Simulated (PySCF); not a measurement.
## ¹⁷O chemical shifts

- shielding tensors at PBE0/pcSseg-1 (GIAO)
- GFN2-xTB geometry
- program: PySCF 2.14
- averaged over atoms made equivalent by symmetry, fast rotation or ring inversion, non-relativistic Hamiltonian, one computed conformer, in vacuum

Shieldings were converted by a linear fit to measured shifts: ¹⁷O: δ = 266.70 − 0.911σ (rms 10.7 ppm, 155 shifts, 12.2 ppm with the 3 outliers that the fit left out vs liquid water, solution or neat liquid). A few per cent of atoms miss by over 2 rms, more outside the fitted compound classes.

(1) Give the ¹⁷O shifts of `CO[C@@H]([SiH3])C(=C=O)C=O`, `O=C(O)C[SiH2]F`, `C[Si](O)(O)c1ccco1`.

(2) Match the shifts 366.8, 102.0, 51.6, 13.3 ppm to `N#CCCOC1=C[SiH2]C=C1`, `N#C/C=C\C1=CC[SiH2]CO1`, `C[C@H]1[SiH2]C=C1C#CC(N)=O`, `CC(C)O[SiH2]C(C)(C)C`.

## Answers

(1) 
```csv
compound,environment,δ (ppm)
[CH3:1][O:2][C@@H:3]([SiH3:4])[C:5](=[C:6]=[O:7])[CH:8]=[O:9],O9: aldehyde oxygen,547.9
[CH3:1][O:2][C@@H:3]([SiH3:4])[C:5](=[C:6]=[O:7])[CH:8]=[O:9],O7: carbonyl oxygen,314.8
[CH3:1][O:2][C@@H:3]([SiH3:4])[C:5](=[C:6]=[O:7])[CH:8]=[O:9],O2: ether oxygen,-10.3
[O:1]=[C:2]([OH:3])[CH2:4][SiH2:5][F:6],O1: carbonyl oxygen,369.5
[O:1]=[C:2]([OH:3])[CH2:4][SiH2:5][F:6],O3: acid hydroxyl oxygen,157.7
[CH3:1][Si:2]([OH:3])([OH:4])[c:5]1[cH:6][cH:7][cH:8][o:9]1,O9: aromatic ring oxygen,243.1
[CH3:1][Si:2]([OH:3])([OH:4])[c:5]1[cH:6][cH:7][cH:8][o:9]1,"O3/4: oxygen bonded to Si, H (×2)",1.6
```

(2) 366.8: C[C@H]1[SiH2]C=C1C#CC(N)=O (amide-type carbonyl oxygen); 102.0: N#CCCOC1=C[SiH2]C=C1 (ether oxygen); 51.6: N#C/C=C\C1=CC[SiH2]CO1 (ether oxygen); 13.3: CC(C)O[SiH2]C(C)(C)C (oxygen bonded to C, Si).

In solution the two oxygens of a carboxylic acid give one averaged line by proton exchange, and hydrogen bonding shields acid and N–H amide carbonyl oxygens by tens of ppm; neither is in these numbers.

Cost: 7 timed runs behind this (PBE0/pcSseg-1 NMR shielding; inputs of 11 to 27 atoms) needed 16 to 75 s of wall time each (median 52 s), on one thread of various AMD EPYC, Arm Neoverse and Intel Xeon processors (where recorded). Some hosts were shared, so the times are rough.
